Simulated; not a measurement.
Reactions of C₃H₁₀BN, SMILES `CNB(C)C`.

Calculated with an electronic-structure code (gas phase, PBE0-D4/def2-TZVP geometries, no zero-point term in ΔE). CCSD(T)/CBS adds triple-zeta CCSD(T) − MP2 to the extrapolated MP2 energy (def2 sets, frozen cores). This one scheme is used for every species. DFT in def2-TZVPP. def2 core potentials past Kr. For In, Se outer-core shells are correlated without core-valence functions, which leaves a few kJ/mol of doubt a bond. Scalar relativity is left out up to krypton. Each species was taken in one conformer, which may not be the lowest. Close contacts that the SMILES don't draw, and that count in the energies: Zn···S 2.57 Å in `N[C](=S)[ZnH]`.

```csv
reaction,CCSD/CBS(def2) (eV),ωB97X-V (eV),B2PLYP (eV),ωB97M-V (eV)
`CNB(C)C` + `O[SiH2]O[SiH](O)O` → `CO[SiH2]O[SiH](O)O` + `CB(C)N`,0.18,0.15,0.16,0.16
`CNB(C)C` + `[CH3][In]([OH])[Cl]` → `C[O][In]([CH3])[Cl]` + `CBNC`,0.95,0.89,0.89,0.94
`CNB(C)C` + `O=CO` → `CB(C)OC=O` + CH₃NH₂,0.27,0.28,0.30,0.30
`CNB(C)C` + `O[SiH2]O[SiH](O)O` → `CO[SiH](O)O[SiH2]O` + `CB(C)N`,0.19,0.15,0.17,0.16
`CNB(C)C` + H₂ → `CBC` + CH₃NH₂,1.20,1.21,1.21,1.25
`CNB(C)C` + NH₃ → `CB(C)N` + CH₃NH₂,0.06,0.05,0.04,0.05
`CNB(C)C` + H₂Se → `CB(C)[SeH]` + CH₃NH₂,0.52,0.56,0.56,0.59
`CNB(C)C` + `N[C](=S)[ZnH]` → `C[B](C)[ZnH]` + `CNC(N)=S`,1.78,1.67,1.77,1.74
```

Task: Give the CCSD(T)/CBS values in the same order. (Best estimate.)

Result: the program gave: 0.20, 0.95, 0.29, 0.20, 1.26, 0.08, 0.52, 1.82 eV.

Largest T1 diagnostic: 0.019, for `N[C](=S)[ZnH]`.

Wall-clock times of runs on species here (2 to 15 atoms): PBE0-D4/def2-TZVPP single point (19 runs), 0.05 to 16 s each on 2 to 4 threads, plus one NVIDIA H100 GPU for 3 of the runs; PBE0-D4/def2-TZVP vibrational analysis (14 runs), 0.15 s to 3.7 min each on 2 to 4 threads. They ran on various AMD EPYC, Arm Neoverse and Intel Xeon processors (where recorded). Some hosts and some GPUs were shared, and the program was a development build.
